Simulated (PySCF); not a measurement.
C₆ coefficients of unlike pairs at PBE

Calculated with PySCF 2.14 from the dipole response of each species, C₆(A,B) = (3/π) ∫ α_A(iu) α_B(iu) du, in atomic units, from isotropic polarisabilities. For ions this is the dispersion term alone; charge-induced terms of lower order in 1/R come first.

```json
{"species": "In²⁺", "configuration": "[Kr] 4d10 5s1 (2S)", "basis": "aug-cc-pVTZ-DK3 (8s7p5d2f)", "relativity": "spin-free X2C", "α (bohr³)": "13.23", "C₆ (like pair)": "55.65"}
{"species": "Re³⁺", "configuration": "[Xe] 4f14 5d4 (5D)", "basis": "aug-cc-pwCVTZ-PP with ECP60MDF (8s8p7d4f3g)", "relativity": "core potential", "α (bohr³)": "7.488", "C₆ (like pair)": "39.01"}
{"species": "Os²⁺", "configuration": "[Xe] 4f14 5d6 (5D)", "basis": "def2-QZVPPD with the def2 core potential (60 electrons) (7s5p4d4f2g)", "relativity": "core potential", "α (bohr³)": "11.57", "C₆ (like pair)": "73.88"}
{"species": "Rn³⁺", "configuration": "[Xe] 4f14 5d10 6s2 6p3 (4S)", "basis": "aug-cc-pV5Z-PP with ECP60MDF (8s8p6d4f3g2h)", "relativity": "core potential", "α (bohr³)": "11.08", "C₆ (like pair)": "79.19"}
```

Q: Estimate C₆ for Rn³⁺ with In²⁺.

A: The integral gives 64.01. The combination rule 2 C_A C_B / (C_A α_B/α_A + C_B α_A/α_B) gives 62.43 and the geometric mean 66.38.

No spin-orbit coupling is included, so Rn³⁺, close to jj coupling, stand for model states.

The other pairs:

```tsv
pair	C₆
Rn³⁺, Os²⁺	76.38
Re³⁺, In²⁺	44.35
Os²⁺, In²⁺	62.48
Os²⁺, Re³⁺	53.47
Rn³⁺, Re³⁺	55.47
```
